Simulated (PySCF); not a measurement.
Isomers of C5H8F3PS, mass 188.004 u with the commonest isotopes. Method used: PBE0/pcSseg-1 in PySCF (dipole) on a GFN2-xTB geometry, gas phase. One conformer each, none proved a minimum here; rigid rotors.

Question: Order these by rotational constant B, smallest first.
A. `[CH3:1][P@:2](=[S:3])([CH:4]1[CH2:5][CH2:6]1)[C:7]([F:8])([F:9])[F:10]` with C1–P2–C4–C5 -15°
B. `[CH3:1][C@H:2]1[CH2:3][P@:4](=[S:5])([C:6]([F:7])([F:8])[F:9])[CH2:10]1` with C1–C2–C3–P4 133°, C2–C3–P4–S5 -138°, C3–P4–C10–C2 10°, C1–C2–C10–P4 -133°
C. `[F:1][C:2]([F:3])([F:4])[P:5]1[CH2:6][CH2:7][S:8][CH2:9][CH2:10]1` with C2–P5–C6–C7 163°, P5–C6–C7–S8 -72°, C6–C7–S8–C9 62°, C7–S8–C9–C10 -62°
D. `[CH3:1][CH2:2][CH2:3][P@H:4](=[S:5])[C:6]([F:7])=[C:8]([F:9])[F:10]` with C1–C2–C3–P4 -61°, C2–C3–P4–S5 -48°, C3–P4–C6–F7 43°
E. `[CH3:1][S:2][CH2:3][P:4]([CH3:5])[C:6]([F:7])=[C:8]([F:9])[F:10]` with C1–S2–C3–P4 174°, S2–C3–P4–C5 52°, C3–P4–C6–F7 128°

Answer: D (537.2 MHz), C (602.3 MHz), E (745.7 MHz), B (845.0 MHz), A (907.7 MHz).

Question: Order these by rotational constant C, largest first.
A. `[CH3:1][CH2:2][CH2:3][P@H:4](=[S:5])[C:6]([F:7])=[C:8]([F:9])[F:10]` with C1–C2–C3–P4 -61°, C2–C3–P4–S5 -48°, C3–P4–C6–F7 43°
B. `[CH3:1]/[CH:2]=[CH:3]/[P@@:4]([CH3:5])(=[S:6])[C:7]([F:8])([F:9])[F:10]` with C2–C3–P4–C5 -134°
C. `[CH3:1][S:2][CH2:3][P:4]([CH3:5])[C:6]([F:7])=[C:8]([F:9])[F:10]` with C1–S2–C3–P4 174°, S2–C3–P4–C5 52°, C3–P4–C6–F7 128°
D. `[F:1][C:2]([F:3])([F:4])[P:5]1[CH2:6][CH2:7][S:8][CH2:9][CH2:10]1` with C2–P5–C6–C7 163°, P5–C6–C7–S8 -72°, C6–C7–S8–C9 62°, C7–S8–C9–C10 -62°
E. `[CH3:1][P@:2](=[S:3])([CH:4]1[CH2:5][CH2:6]1)[C:7]([F:8])([F:9])[F:10]` with C1–P2–C4–C5 -15°

Answer: E (689.1 MHz), B (616.2 MHz), C (571.5 MHz), D (548.2 MHz), A (505.2 MHz).

Question: Order these by out-of-plane moment Σ m c² = (Ia + Ib − Ic)/2, smallest first.
A. `[CH3:1]/[CH:2]=[CH:3]/[P@@:4]([CH3:5])(=[S:6])[C:7]([F:8])([F:9])[F:10]` with C2–C3–P4–C5 -134°
B. `[CH3:1][C@H:2]1[CH2:3][P@:4](=[S:5])([C:6]([F:7])([F:8])[F:9])[CH2:10]1` with C1–C2–C3–P4 133°, C2–C3–P4–S5 -138°, C3–P4–C10–C2 10°, C1–C2–C10–P4 -133°
C. `[CH3:1][CH2:2][CH2:3][P@H:4](=[S:5])[C:6]([F:7])=[C:8]([F:9])[F:10]` with C1–C2–C3–P4 -61°, C2–C3–P4–S5 -48°, C3–P4–C6–F7 43°
D. `[CH3:1][P@:2](=[S:3])([CH:4]1[CH2:5][CH2:6]1)[C:7]([F:8])([F:9])[F:10]` with C1–P2–C4–C5 -15°
E. `[CH3:1][S:2][CH2:3][P:4]([CH3:5])[C:6]([F:7])=[C:8]([F:9])[F:10]` with C1–S2–C3–P4 174°, S2–C3–P4–C5 52°, C3–P4–C6–F7 128°
F. `[F:1][C:2]([F:3])([F:4])[P:5]1[CH2:6][CH2:7][S:8][CH2:9][CH2:10]1` with C2–P5–C6–C7 163°, P5–C6–C7–S8 -72°, C6–C7–S8–C9 62°, C7–S8–C9–C10 -62°

Answer: F (83.14 u·Å²), B (91.99 u·Å²), E (123.11 u·Å²), D (129.35 u·Å²), C (133.45 u·Å²), A (147.00 u·Å²).

```
                      SMILES  point group  Ia (u·Å²)  Ib (u·Å²)  Ic (u·Å²)      κ  μa (D)  μb (D)  μc (D)
            FC(F)(F)P1CCSCC1           Cs     249.05     839.11     921.88  -0.93    1.30    0.00    0.72
    C[P@](=S)(C1CC1)C(F)(F)F           C1     435.33     556.77     733.41  -0.07    3.01    3.15    1.74
      CCC[P@H](=S)C(F)=C(F)F           C1     326.51     940.75    1000.37  -0.94    1.01    3.05    2.23
           CSCP(C)C(F)=C(F)F           C1     452.83     677.72     884.34  -0.36    2.52    0.16    1.05
  C/C=C/[P@@](C)(=S)C(F)(F)F           C1     428.22     686.01     820.22  -0.57    2.64    2.22    2.87
C[C@H]1C[P@](=S)(C(F)(F)F)C1           Cs     404.35     598.11     818.49  -0.28    4.06    2.18    0.00
```

Timing: 6 timed runs behind this (PBE0/pcSseg-1 NMR shielding; inputs of 18 atoms) took 49 s to 2.8 min of wall time each (median 69 s), on one thread of Arm Neoverse V1 (where recorded). Some hosts were shared, so the times are rough.
